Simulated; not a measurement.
`CBO[SiH2]F` + `NCS` → `CBSCN` + `O[SiH2]F`  (ligand exchange at a B–O bond)

Program: an electronic-structure code. Geometries: PBE0-D4/def2-TZVP. ΔE: electronic, gas phase. CBS: MP2 limit from def2 TZ/QZ plus the TZ coupled-cluster correction, frozen cores. DFT in def2-TZVPP. Each species was taken in one conformer, which may not be the lowest.

| species | r2SCAN energy (Eh) |
| --- | --- |
| `CBO[SiH2]F` | -531.24923 |
| `NCS` | -494.01275 |
| `CBSCN` | -558.79591 |
| `O[SiH2]F` | -466.46091 |

Q: Work out ΔE.

A: ΔE = (-558.79591) + (-466.46091) − (-531.24923) − (-494.01275) = 0.00516 Eh = +13.5 kJ/mol. CCSD(T)/CBS gives +22.0 kJ/mol.

Largest T1 diagnostic among the species: 0.013.

In def2-TZVPP, CCSD(T) changes the Hartree–Fock value by −25.0 kJ/mol (the triples alone add −5.6 kJ/mol) and MP2 changes it by −30.2 kJ/mol. The D4 term adds −3.4 kJ/mol with B3LYP and −1.8 kJ/mol with PBE0; it sums over pairs of atoms, weighted by their polarisabilities, and B3LYP, whose exchange is more repulsive, gets the larger term.

B3LYP here is the variant with VWN-RPA as its local correlation; programs differ in this.

Wall times of runs on species here (6 to 13 atoms): PBE0-D4/def2-TZVPP single point (4 runs), 1.4 to 2.6 s each; CCSD(T)/def2-TZVPP single point (4 runs), 16 s to 2.8 min each. They ran on 2 to 4 threads of Arm Neoverse V1 or Arm Neoverse V2 (where recorded). Some hosts were shared with other jobs. The program was a development build.
